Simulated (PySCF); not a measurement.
Atomic charges by several schemes

[WS4]2- (charge -2 and singlet state).
Z-matrix (Å and degrees, PBE0-D3(BJ)/def2-SVP geometry), rows numbered from 1:
```
W 
S   1  2.2183
S   1  2.2149  2  109.34
S   1  2.2181  2  109.69  3  -119.89
S   1  2.2176  2  109.73  3   119.76
```

Density: PBE0/pcSseg-1 (def2-TZVP on W) (PySCF); schemes: Mulliken and ESP-fitted. Whether so highly charged an anion holds all its electrons in the gas phase wasn't checked; a finite basis holds them in any case. The ion is multiply charged and computed without counter-ions or solvent. Atoms past krypton carry effective core potentials; spin–orbit coupling is left out. The pcSseg-1 basis has no diffuse functions, a weakness for an anion. The HOMO energy is positive at this level (+2.22 eV), so the outermost electrons may be held by the finite basis alone.

Task: Tabulate the Mulliken and ESP-fitted charges.

Result: In e:

```csv
atom,environment,Mulliken,ESP-fitted
W1,tungsten bonded to 4 S,+0.454,+0.573
S2,sulfur bonded to W,-0.615,-0.645
S3,sulfur bonded to W,-0.610,-0.640
S4,sulfur bonded to W,-0.615,-0.644
S5,sulfur bonded to W,-0.614,-0.644
```

Mean size of the charges over all atoms: ESP-fitted 0.629 e, Mulliken 0.582 e. Each set sums to the total charge, -2, to within 0.001 e. The ESP scheme is a least-squares fit of atom-centred charges to the potential on four shells outside the van der Waals surface, with the total charge fixed. The Mulliken scheme counts on each atom the diagonal of the density matrix times the overlap matrix over that atom's basis functions.

Lowest charge. All schemes pick atoms of one kind: Mulliken S2 and S4 (-0.615); ESP-fitted S2 (-0.645).

Highest charge. All schemes agree: Mulliken W1 (+0.454); ESP-fitted W1 (+0.573).

Task: How many electrons does the Mulliken scheme count on S2?

Result: Z − q = 16 − (-0.615) = 16.615.

Task: Sum the charges by element, for elements with more than one atom.

Result: 
```
element  atoms  Mulliken  ESP-fitted
      S      4    -2.454      -2.573
```

Time and hardware: the PBE0/pcSseg-1 W:def2-TZVP NMR shielding run behind this (5 atoms in its input) took 10 s of wall time on one thread (processor not recorded).
